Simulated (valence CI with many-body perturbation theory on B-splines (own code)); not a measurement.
# Fl⁶⁴⁺: E2, M1 decay

Computed by configuration interaction combined with many-body perturbation theory (CI+MBPT): four valence electrons over a frozen Dirac-Fock core [Kr] 4d10, a basis of 8 s, 8 p, 9 d, 9 f, 6 g, 3 h, 2 i functions for each j, with the one-electron correlation potential Σ1, the two-electron term Σ2, the three-electron term Σ3, Breit, model QED; selected CI, second order for the rest, scaled by the run's own slope (own B-spline code, finite nucleus).

The last digits are not significant, and no measured levels were compared; by estimate large intervals hold to a few tenths of a per cent, small ones and those within an open d or f shell to about a per cent. Only levels of the ground parity were solved; by the run's estimate the other parity begins above the list, which can be wrong where configurations are misplaced. The start configuration was taken from a lighter ion of the sequence.

Lines 1 to 50 of 120 in falling wavelength, among levels below 1108600 cm⁻¹, chosen from the decays that carry over 1 % of a level's rate. Wavelengths and rates use the calculated energies. Electric multipoles are in the length gauge, E1 and E2 with the static RPA response of the core. Weak lines are less certain than strong ones. Lines between different terms over intervals too small for the method are left out, as are lines whose strength nearly cancels. Branching is blank where the lifetime is uncertain.

Levels are named by their leading jj configuration (3d3/2^4 stands for four electrons in 3d with j = 3/2), which in mixed levels can hold well under half, so a name can repeat and another be missing. Letters in brackets count levels of one name in rising energy.

| λ vac (Å) | Upper | Lower | Type | A (s⁻¹) | Branch % |
| --- | --- | --- | --- | --- | --- |
| 26240 | (4f5/2^3 4f7/2) J=8 | (4f5/2^3 4f7/2) J=7 | M1 | 3.59e-01 | 100.0 |
| 17650 | (4f5/2^3 4f7/2) J=7 | (4f5/2^3 4f7/2) J=6 [a] | M1 | 2.07e+00 | 100.0 |
| 2788 | (4f5/2^3 4f7/2) J=3 [c] | (4f5/2^3 4f7/2) J=4 [c] | M1 | 4.18e+02 | 1.9 |
| 1760 | (4f5/2^3 4f7/2) J=6 [a] | (4f5/2^3 4f7/2) J=5 [a] | M1 | 2.72e+03 | 96.9 |
| 1654 | (4f5/2^4) J=2 | (4f5/2^4) J=4 | E2 | 4.52e-02 | 100.0 |
| 1391 | (4f5/2^3 4f7/2) J=2 [c] | (4f5/2^3 4f7/2) J=1 [b] | M1 | 4.14e+03 | 4.6 |
| 1318 | (4f5/2^3 4f7/2) J=4 [b] | (4f5/2^3 4f7/2) J=3 [b] | M1 | 2.27e+03 | 4.1 |
| 1166 | (4f5/2^3 4f7/2) J=5 [b] | (4f5/2^3 4f7/2) J=4 [a] | M1 | 2.68e+03 | 3.2 |
| 1012 | (4f5/2^3 4f7/2) J=6 [b] | (4f5/2^3 4f7/2) J=5 [b] | M1 | 1.13e+03 | 23.1 |
| 995.4 | (4f5/2^3 4f7/2) J=3 [c] | (4f5/2^3 4f7/2) J=4 [b] | M1 | 1.56e+03 | 7.2 |
| 986.3 | (4f5/2^3 4f7/2) J=5 [c] | (4f5/2^3 4f7/2) J=4 [b] | M1 | 3.16e+03 |  |
| 985.0 | (4f5/2^3 4f7/2) J=4 [c] | (4f5/2^3 4f7/2) J=5 [b] | M1 | 2.88e+03 | 5.1 |
| 842.6 | (4f5/2^3 4f7/2) J=5 [b] | (4f5/2^3 4f7/2) J=5 [a] | M1 | 2.42e+03 | 2.9 |
| 724.3 | (4f5/2^4) J=0 | (4f5/2^4) J=2 | E2 | 1.19e+01 | 100.0 |
| 723.0 | (4f5/2^3 4f7/2) J=5 [c] | (4f5/2^3 4f7/2) J=5 [b] | M1 | 1.78e+03 |  |
| 712.0 | (4f5/2^3 4f7/2) J=4 [c] | (4f5/2^3 4f7/2) J=3 [b] | M1 | 2.02e+04 | 36.2 |
| 645.3 | (4f5/2^3 4f7/2) J=6 [b] | (4f5/2^3 4f7/2) J=7 | M1 | 2.48e+03 | 50.7 |
| 642.6 | (4f5/2^3 4f7/2) J=4 [b] | (4f5/2^3 4f7/2) J=5 [a] | M1 | 1.16e+03 | 2.1 |
| 626.7 | (4f5/2^3 4f7/2) J=3 [c] | (4f5/2^3 4f7/2) J=2 [b] | M1 | 1.60e+03 | 7.4 |
| 622.5 | (4f5/2^3 4f7/2) J=6 [b] | (4f5/2^3 4f7/2) J=6 [a] | M1 | 1.03e+03 | 21.0 |
| 616.4 | (4f5/2^3 4f7/2) J=2 [c] | (4f5/2^3 4f7/2) J=2 [b] | M1 | 3.54e+03 | 4.0 |
| 567.2 | (4f5/2^3 4f7/2) J=3 [c] | (4f5/2^3 4f7/2) J=3 [b] | M1 | 4.66e+03 | 21.5 |
| 539.9 | (4f5/2^3 4f7/2) J=3 [c] | (4f5/2^3 4f7/2) J=2 [a] | M1 | 4.82e+03 | 22.2 |
| 533.9 | (4f5/2^3 4f7/2) J=4 [c] | (4f5/2^3 4f7/2) J=4 [a] | M1 | 7.26e+03 | 13.0 |
| 532.3 | (4f5/2^3 4f7/2) J=2 [c] | (4f5/2^3 4f7/2) J=2 [a] | M1 | 2.32e+03 | 2.6 |
| 526.6 | (4f5/2^3 4f7/2) J=3 [c] | (4f5/2^3 4f7/2) J=3 [a] | M1 | 9.46e+02 | 4.4 |
| 519.3 | (4f5/2^3 4f7/2) J=2 [c] | (4f5/2^3 4f7/2) J=3 [a] | M1 | 2.18e+03 | 2.4 |
| 499.6 | (4f5/2^3 4f7/2) J=5 [c] | (4f5/2^3 4f7/2) J=6 [a] | M1 | 1.62e+03 |  |
| 459.9 | (4f5/2^3 4f7/2) J=6 [b] | (4f5/2^3 4f7/2) J=5 [a] | M1 | 2.42e+02 | 4.9 |
| 448.1 | (4f5/2^3 4f7/2) J=3 [c] | (4f5/2^3 4f7/2) J=4 [a] | M1 | 7.81e+02 | 3.6 |
| 446.3 | (4f5/2^3 4f7/2) J=5 [c] | (4f5/2^3 4f7/2) J=4 [a] | M1 | 3.15e+03 |  |
| 409.3 | (4f5/2^2 4f7/2^2) J=3 [b] | (4f5/2^3 4f7/2) J=3 [c] | M1 | 2.93e+04 | 3.4 |
| 389.1 | (4f5/2^3 4f7/2) J=5 [c] | (4f5/2^3 4f7/2) J=5 [a] | M1 | 3.37e+03 |  |
| 369.3 | (4f5/2^2 4f7/2^2) J=4 [c] | (4f5/2^3 4f7/2) J=4 [c] | M1 | 8.85e+04 | 4.9 |
| 366.9 | (4f5/2^2 4f7/2^2) J=5 [b] | (4f5/2^3 4f7/2) J=6 [b] | M1 | 1.97e+04 | 2.2 |
| 356.9 | (4f5/2^2 4f7/2^2) J=3 [b] | (4f5/2^3 4f7/2) J=4 [c] | M1 | 4.76e+04 | 5.5 |
| 353.6 | (4f5/2^2 4f7/2^2) J=7 [b] | (4f5/2^3 4f7/2) J=6 [b] | M1 | 7.36e+03 |  |
| 332.1 | (4f5/2^2 4f7/2^2) J=0 [a] | (4f5/2^3 4f7/2) J=1 [b] | M1 | 8.74e+04 |  |
| 315.4 | (4f5/2^2 4f7/2^2) J=5 [a] | (4f5/2^3 4f7/2) J=5 [b] | M1 | 2.23e+05 | 12.1 |
| 310.9 | (4f5/2^2 4f7/2^2) J=4 [b] | (4f5/2^3 4f7/2) J=4 [b] | M1 | 9.31e+04 | 7.5 |
| 308.2 | (4f5/2^2 4f7/2^2) J=6 [a] | (4f5/2^3 4f7/2) J=6 [a] | M1 | 2.09e+05 | 8.5 |
| 298.2 | (4f5/2^2 4f7/2^2) J=4 [c] | (4f5/2^3 4f7/2) J=4 [b] | M1 | 2.54e+04 | 1.4 |
| 295.4 | (4f5/2^3 4f7/2) J=1 [b] | (4f5/2^4) J=0 | M1 | 9.16e+05 | 93.8 |
| 294.2 | (4f5/2^3 4f7/2) J=1 [a] | (4f5/2^4) J=2 | M1 | 6.96e+05 | 100.0 |
| 290.1 | (4f5/2^2 4f7/2^2) J=3 [b] | (4f5/2^3 4f7/2) J=4 [b] | M1 | 1.33e+05 | 15.4 |
| 286.2 | (4f5/2^2 4f7/2^2) J=2 [a] | (4f5/2^3 4f7/2) J=2 [b] | M1 | 2.58e+04 | 1.3 |
| 285.5 | (4f5/2^3 4f7/2) J=5 [a] | (4f5/2^4) J=4 | M1 | 1.40e+06 | 100.0 |
| 283.9 | (4f5/2^2 4f7/2^2) J=7 [a] | (4f5/2^3 4f7/2) J=7 | M1 | 5.15e+05 | 39.5 |
| 282.5 | (4f5/2^2 4f7/2^2) J=3 [a] | (4f5/2^3 4f7/2) J=2 [b] | M1 | 9.65e+04 | 5.3 |
| 280.9 | (4f5/2^3 4f7/2) J=3 [a] | (4f5/2^4) J=2 | M1 | 2.81e+04 | 6.5 |

Cost: the calculation behind this took 3.7 min of wall time on one thread of Intel Xeon at 2.3 GHz. The host was shared with other jobs.
